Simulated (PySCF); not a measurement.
Bi(CH3)4F at several levels of theory

Computed with PySCF 2.14.0 (density fitting, no spin-orbit coupling) at the geometry relaxed with r2SCAN:

```xyz
18
Bi(CH3)4F (singlet)
Bi    0.0691    0.1197    0.0101
C    -0.1074   -0.1860    2.2596
H    -1.1782   -0.2423    2.4918
H     0.3792   -1.1415    2.4918
H     0.3808    0.6596    2.7651
C    -0.1818   -0.3149   -2.2110
H    -1.2599   -0.3843   -2.4019
H     0.2877    0.4982   -2.7827
H     0.2972   -1.2833   -2.4019
C     2.3393    0.3589   -0.0330
H     2.6312    0.8650   -0.9641
H     2.6579    0.9403    0.8442
H     2.7833   -0.6465    0.0027
C    -0.8588    2.2054   -0.0330
H    -0.5664    2.7112   -0.9641
H    -1.9515    2.0872    0.0027
H    -0.5146    2.7720    0.8442
F    -0.9941   -1.7218    0.0796
```

| level | basis | state | HOMO (eV) | gap (eV) | charge on Bi1 (e) | dipole about the centre of mass (D) | largest force component (eV/Å) |
| --- | --- | --- | --- | --- | --- | --- | --- |
| r2SCAN | Bi def2-SVP with ECP60, C def2-SVP, H def2-SVP, F def2-SVP | singlet | -5.51 | 3.55 | 0.94 | 3.55 | 0.02 |
| r2SCAN | Bi def2-TZVP with ECP60, C def2-TZVP, H def2-TZVP, F def2-TZVP | singlet | -5.69 | 3.51 | 1.13 | 3.71 | 0.32 |

Charges are Mulliken's, which hang on the basis. The relaxation used the grid (50, 194), these runs (75, 302) or, all-electron (x2c bases, spin-free X2C Hamiltonian), (99, 590).

Problem. Order these levels, in the first row's basis, by the HOMO–LUMO gap they give here, smallest first.
A. HF
B. TPSS
C. CAM-B3LYP
D. wB97X

Solution. B (3.35 eV), C (7.32 eV), D (9.27 eV), A (11.06 eV).

Problem. And their other results?

Solution. 
| level | state | HOMO (eV) | gap (eV) | charge on Bi1 (e) | dipole about the centre of mass (D) | largest force component (eV/Å) |
| --- | --- | --- | --- | --- | --- | --- |
| HF | singlet | -8.74 | 11.06 | 1.29 | 4.20 | 0.39 |
| CAM-B3LYP | singlet | -7.55 | 7.32 | 0.90 | 3.68 | 0.28 |
| wB97X | singlet | -8.52 | 9.27 | 0.97 | 3.69 | 0.53 |
| TPSS | singlet | -5.30 | 3.35 | 0.86 | 3.40 | 0.15 |

In the first row's basis the gap widens with exact exchange: 3.3 to 3.5 eV for TPSS, r2SCAN (none); 7.3 to 11.1 eV for CAM-B3LYP, wB97X, Hartree–Fock (rising or full at long range).

No frequency check is given that shows the relaxed geometry to be a minimum.

Cost: 6 timed runs behind this (inputs of 18 atoms) needed 8.9 s to 2 min of wall time each (median 38 s), on 4 threads of AMD EPYC (Zen 3). The hosts were shared with other jobs, which can slow a run.
